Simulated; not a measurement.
Reaction (ligand exchange at the Si–O bond): `C[Si](O)(F)S` + `BO` → `BO[Si](C)(F)S` + H₂O

Program: an electronic-structure code. Geometries: PBE0-D4/def2-TZVP. ΔE: electronic, gas phase. CBS: MP2 limit from def2 TZ/QZ plus the TZ coupled-cluster correction, frozen cores. This one scheme is used for every species. DFT in def2-TZVPP. B3LYP here is the variant with VWN-RPA as its local correlation; programs differ in this. Each species was taken in one conformer, which may not be the lowest.

| level | ΔE (kJ/mol) | difference from CCSD(T)/CBS |
| --- | --- | --- |
| PBE-D4 | 12.7 | 8.1 |
| r2SCAN-D4 | 11.1 | 6.5 |
| PBE0-D4 | 10.1 | 5.5 |
| B3LYP-D4 | 7.9 | 3.3 |
| ωB97X-V | 10.4 | 5.8 |
| ωB97M-V | 10.4 | 5.8 |
| B2PLYP | 11.5 | 6.9 |
| PBE | 16.7 | 12.1 |
| r2SCAN | 12.5 | 7.9 |
| PBE0 | 13.8 | 9.2 |
| B3LYP | 14.1 | 9.5 |
| HF/def2-TZVPP | 7.9 | 3.3 |
| MP2/def2-TZVPP | 7.3 | 2.7 |
| SCS-MP2/def2-TZVPP | 7.7 | 3.1 |
| CCSD/def2-TZVPP | 7.4 | 2.8 |
| CCSD(T)/def2-TZVPP | 7.4 | 2.8 |
| HF/def2-QZVPP | 6.3 | 1.7 |
| MP2/def2-QZVPP | 5.1 | 0.5 |
| SCS-MP2/def2-QZVPP | 5.7 | 1.1 |
| HF/CBS(def2) | 6.1 | 1.5 |
| MP2/CBS(def2) | 4.5 | -0.1 |
| CCSD/CBS(def2) | 4.6 | 0.0 |
| CCSD(T)/CBS | 4.6 | 0 |

Largest T1 diagnostic among the species: 0.014.

The D4 term adds −6.2 kJ/mol with B3LYP and −3.7 kJ/mol with PBE0; it sums over pairs of atoms, weighted by their polarisabilities, and B3LYP, whose exchange is more repulsive, gets the larger term.

CCSD(T)/CBS has its own doubt, a few kJ/mol and more with outer-core shells, so smaller differences from it don't rank the levels.

Wall-clock times of runs on species here (3 to 12 atoms): PBE0-D4/def2-TZVPP single point (4 runs), 0.2 to 3.1 s each on 2 to 4 threads, plus one NVIDIA H100 GPU for one of the runs; CCSD(T)/def2-QZVPP single point (2 runs), 1.4 to 37 s each on 2 threads. They ran on AMD EPYC 7R13 or Arm Neoverse V1 (where recorded). Some hosts and some GPUs were shared, so the times are rough. The program was a development build.
